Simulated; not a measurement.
Values are calculated unless marked as measured or tabulated.
Pa, configuration [Rn] 5f2 6d1 7s2.

Code: a radial shooting solver on a logarithmic mesh with Libxc functionals. Model: Dirac Kohn-Sham, PBE, spin-unpolarised, spherical densities, point nucleus; open shells are shared between the two j in proportion to 2j + 1.

Energy parts (hartree):
| part | energy |
|---|---|
| total | -27302.0064 |
| kinetic | 33309.9827 |
| electron-nucleus | -70347.3861 |
| Hartree | 10204.5191 |
| exchange-correlation | -469.1222 |

Orbitals (lengths in bohr, moments of r in powers of bohr; r(max) is where P^2 peaks; r(90%) holds 90 % of the orbital's charge):
orbital      occ.  eigenvalue (hartree)  r(90%)    r(max)  small-component weight
1s1/2           2             -4145.098  0.0256  0.008271                1.24e-01
2s1/2           2             -770.8699  0.0908   0.04933                2.93e-02
2p1/2           2             -742.8580  0.0788   0.03532                2.94e-02
2p3/2           4             -609.5461  0.0922   0.04413                2.49e-02
3s1/2           2             -193.8169   0.221    0.1392                1.00e-02
3p1/2           2             -181.1343   0.213    0.1290                9.97e-03
3p3/2           4             -150.5066   0.238    0.1465                8.66e-03
3d3/2           4             -130.4272   0.213    0.1128                8.56e-03
3d5/2           6             -124.1813   0.220    0.1174                8.23e-03
4s1/2           2             -49.00227   0.466    0.3101                3.62e-03
4p1/2           2             -43.31605   0.470    0.3062                3.51e-03
4p3/2           4             -35.37726   0.521    0.3404                3.01e-03
4d3/2           4             -26.32167   0.531    0.3284                2.80e-03
4d5/2           6             -24.85821   0.546    0.3383                2.68e-03
4f5/2           6             -12.97010   0.559    0.2888                2.34e-03
4f7/2           8             -12.59289   0.567    0.2931                2.29e-03
5s1/2           2             -10.77736   0.964    0.6473                1.14e-03
5p1/2           2              -8.59559    1.01    0.6672                1.05e-03
5p3/2           4              -6.74939    1.13    0.7390                8.81e-04
5d3/2           4              -3.56655    1.30    0.8026                6.91e-04
5d5/2           6              -3.29444    1.34    0.8264                6.54e-04
6s1/2           2              -1.66961    2.15     1.386                2.76e-04
6p1/2           2              -1.04734    2.44     1.517                2.18e-04
6p3/2           4              -0.74774    2.80     1.711                1.68e-04
7s1/2           2              -0.15325    6.05     3.563                3.50e-05
6d3/2         0.4              -0.09759    5.09     2.403                6.10e-05
5f5/2    0.857143              -0.09713    2.64     1.103                2.60e-04
6d5/2         0.6              -0.08062    5.46     2.533                5.34e-05
5f7/2     1.14286              -0.07153    2.78     1.126                2.45e-04

The highest occupied level is 5f7/2 at -1.946 eV. Summed over all electrons, <r^2> = 107.2 bohr^2, which gives a Langevin (diamagnetic) susceptibility term of -84.9 x 10^-6 cm^3/mol.

Run time: the run behind this needed 0.24 s of wall time on one thread (processor not recorded).
